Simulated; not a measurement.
The numbers below are computed, except where a source is named.
The bromine ion Br2+, configuration [Ar] 3d10 4s1.5 4p3 5s0.5 (fractional occupations, a model configuration).

Level of theory: Dirac Kohn-Sham, LDA (Slater exchange, Perdew-Wang correlation), spin-unpolarised, spherical densities, finite nucleus; open shells fill j = l - 1/2 first; Fermi nuclear charge, rms radius 4.1629 fm (a radial shooting solver on a logarithmic mesh with Libxc functionals).

Energy parts (eV):
| part | energy |
|---|---|
| total | -70788.380 |
| kinetic | 72565.455 |
| electron-nucleus | -170186.948 |
| Hartree | 29226.889 |
| exchange-correlation | -2393.776 |

Orbitals (lengths in bohr, moments of r in powers of bohr; r(90%) holds 90 % of the orbital's charge):
orbital  occ.  eigenvalue (eV)  r(90%)     <r^2>
1s1/2       2        -13319.53  0.0765  0.002467
2s1/2       2        -1757.810   0.293   0.04242
2p1/2       2        -1587.285   0.267   0.03257
2p3/2       4        -1539.868   0.272   0.03401
3s1/2       2        -264.9695   0.823    0.3510
3p1/2       2        -205.6370   0.852    0.3641
3p3/2       4        -198.7831   0.868    0.3779
3d3/2       4         -95.4010   0.966    0.4253
3d5/2       6         -94.3087   0.972    0.4311
4s1/2     1.5         -44.7680    2.30     2.789
4p1/2       2         -31.3020    2.67     3.687
4p3/2       1         -30.6011    2.72     3.809
5s1/2     0.5         -13.4309    5.48     16.45
4d3/2       0         -13.3120    4.29     9.053
4d5/2       0         -13.2596    4.30     9.126
5p1/2       0         -10.1990    6.42     22.61
5p3/2       0         -10.0659    6.49     23.12
6s1/2       0          -5.9229    10.4     60.80
4f5/2       0          -4.9839    8.68     38.69
4f7/2       0          -4.9837    8.68     38.69

The highest occupied level is 5s1/2 at -13.431 eV. Summed over all electrons, <r^2> = 31.11 bohr^2, which gives a Langevin (diamagnetic) susceptibility term of -24.6 x 10^-6 cm^3/mol.

Time and hardware: the run behind this took 0.17 s (wall time) on one thread (processor not recorded).
